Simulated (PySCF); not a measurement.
Isomers of C7H13NSi. Theory: PySCF 2.14.0, PBE0-D3(BJ)/def2-SVP geometry optimisation, gas phase. One conformer each; no zero-point energy, no entropy. No frequencies were run at this level. Point groups hold within 0.08 Å.

Question: Order them by energy at this level, lowest first, and give relative energies in kJ/mol.
A. `[CH2:1]=[C:2]([SiH2:3]/[N:4]=[CH:5]\[CH3:6])[CH:7]1[CH2:8][CH2:9]1` with C1–C2–Si3–N4 11°, C2–Si3–N4–C5 144°, C1–C2–C7–C8 155°
B. `[CH2:1]=[C:2]1[CH2:3][CH2:4]/[C:5]1=[CH:6]\[CH2:7][SiH2:8][NH2:9]` with C5–C6–C7–Si8 94°, C6–C7–Si8–N9 -53°, C7–Si8–N9–H -167° and 57°

Answer: B (0.0), A (54.5).

As drawn, the lower has a four-membered ring and an N–H bond, which the higher lacks; the higher has a three-membered ring and a C=N bond, which the lower lacks.

| SMILES | E (Eh) | E rel (kJ/mol) | dipole (D) | point group | A, B, C (MHz) |
| --- | --- | --- | --- | --- | --- |
| C=C1CC/C1=C\C[SiH2]N | -617.95216 | 0.0 | 0.83 | C1 | 2550, 728.1, 687.5 |
| C=C([SiH2]/N=C\C)C1CC1 | -617.93139 | 54.5 | 1.66 | C1 | 2818, 688.9, 605.3 |

Question: How do the relative energies change in single points at PBE0/pcSseg-1 (no added dispersion term) on the same geometries?

Answer: 
```csv
SMILES,PBE0-D3(BJ)/def2-SVP (kJ/mol),PBE0/pcSseg-1 (kJ/mol),shift
C=C1CC/C1=C\C[SiH2]N,0.0,0.0,0.0
C=C([SiH2]/N=C\C)C1CC1,54.5,51.8,-2.7
```

Each column counts from its own lowest isomer. The order is unchanged; the largest shift is 2.7 kJ/mol.

Wall-clock times with 22 atoms in the input: PBE0/pcSseg-1 NMR shielding (2 runs), 35 to 60 s each; PBE0-D3(BJ)/def2-SVP geometry optimisation (2 runs), 4.3 to 7.8 min each. They ran on one thread of Arm Neoverse V1 or Arm Neoverse V2. This isn't a like-for-like benchmark. The hosts were shared, so the times are rough.
